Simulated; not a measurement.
Reactions of C₃H₇GaS (`CC(S)=[CH][GaH2]`).

Calculated with an electronic-structure code (gas phase, PBE0-D4/def2-TZVP geometries, no zero-point term in ΔE). CCSD(T)/CBS is the MP2 limit (def2-TZVPP, def2-QZVPP) plus CCSD(T) − MP2 in def2-TZVPP, frozen cores. This one scheme is used for every species, atoms too. For atomizations the MP2-based limit and the directly extrapolated one differ by several kJ/mol either way, and by 10 to 25 for some Ge, Se and Sn compounds, so smaller differences from it don't rank the levels. Double bonds are as drawn, so ΔE can hold a change between cis and trans. Functionals use def2-TZVPP. B3LYP here is the variant with VWN-RPA as its local correlation; programs differ in this. Open shells (•) are unrestricted, without spin–orbit coupling. Spin–orbit coupling would lower the free atoms: a little for C, S; clearly for Ga. Bonds to Ga are less sure, by a few kJ/mol each and by 10 to 20 or more in all where they break to atoms, as the def2 sets lack core-valence functions. Scalar relativity is left out up to krypton. One conformer a species, not always the lowest. Close contacts that the SMILES don't draw, and that count in the energies: Ga···S 2.63 Å in `C/C(S)=[CH]/[GaH2]`; Ga···S 2.69 Å in `C=C(S)[CH2][GaH2]`.

| reaction | B3LYP-D4 (eV) | CCSD/CBS(def2) (eV) | ωB97X-V (eV) | PBE-D4 (eV) | CCSD(T)/CBS(def2) (eV) |
| --- | --- | --- | --- | --- | --- |
| `C/C(S)=[CH]/[GaH2]` → 3 C• + Ga• + 7 H• + S• | 43.66 | 43.15 | 43.95 | 44.70 | 43.87 |
| `C/C(S)=[CH]/[GaH2]` + H₂ → `C/C=[CH]\[GaH2]` + H₂S | -0.42 | -0.47 | -0.41 | -0.26 | -0.37 |
| `C/C(S)=[CH]/[GaH2]` + BH₃ → `B/C=C(\C)S` + `[GaH3]` | -0.40 | -0.22 | -0.30 | -0.44 | -0.21 |
| `C/C(S)=[CH]/[GaH2]` + `C#C[SiH2]N` → `C#C[SiH2][GaH2]` + `C/C(S)=C/N` | 0.83 | 1.03 | 0.89 | 0.70 | 1.05 |
| `C/C(S)=[CH]/[GaH2]` + `[OH][AlH][CH2]F` → `F[CH2][AlH][GaH2]` + `C/C(S)=C/O` | 1.95 | 2.10 | 1.98 | 1.81 | 2.13 |
| `C/C(S)=[CH]/[GaH2]` + H₂O → `C/C(O)=[CH]/[GaH2]` + H₂S | -0.02 | 0.10 | -0.02 | 0.03 | 0.14 |
| `C/C(S)=[CH]/[GaH2]` + NH₃ → `C/C(S)=C/N` + `[GaH3]` | 0.51 | 0.69 | 0.52 | 0.53 | 0.73 |
| `C/C(S)=[CH]/[GaH2]` → `C=C(S)[CH2][GaH2]` | 0.12 | 0.15 | 0.16 | 0.10 | 0.14 |
| `C/C(S)=[CH]/[GaH2]` → `C/C=[CH]\[GaH][SH]` | -1.28 | -1.30 | -1.22 | -1.17 | -1.26 |
| `C/C(S)=[CH]/[GaH2]` + `[BH2][AlH][CH2][SiH3]` → `[SiH3][CH2][AlH][GaH2]` + `B/C=C(\C)S` | -0.95 | -0.76 | -0.78 | -1.04 | -0.79 |

Largest T1 diagnostic: 0.014, for `C#C[SiH2][GaH2]`.

Wall times of runs on species here (2 to 12 atoms): PBE-D4/def2-TZVPP single point (20 runs), 0.1 to 6.5 s each on 2 to 4 threads; B3LYP-D4/def2-TZVPP single point (20 runs), 0.1 to 14 s each on 2 to 4 threads; CCSD(T)/def2-QZVPP single point (6 runs), 0.15 to 29 s each on 2 threads; MP2/def2-QZVPP single point (14 runs), 14 to 75 s each on 2 to 4 threads; PBE0-D4/def2-TZVP relaxation (20 runs), 0.15 s to 1.8 min each on 2 to 4 threads; PBE0-D4/def2-TZVP vibrational analysis (15 runs), 0.15 s to 5 min each on 2 to 4 threads. They ran on various AMD EPYC, Arm Neoverse and Intel Xeon processors (where recorded). Some hosts were shared, and the program was a development build.
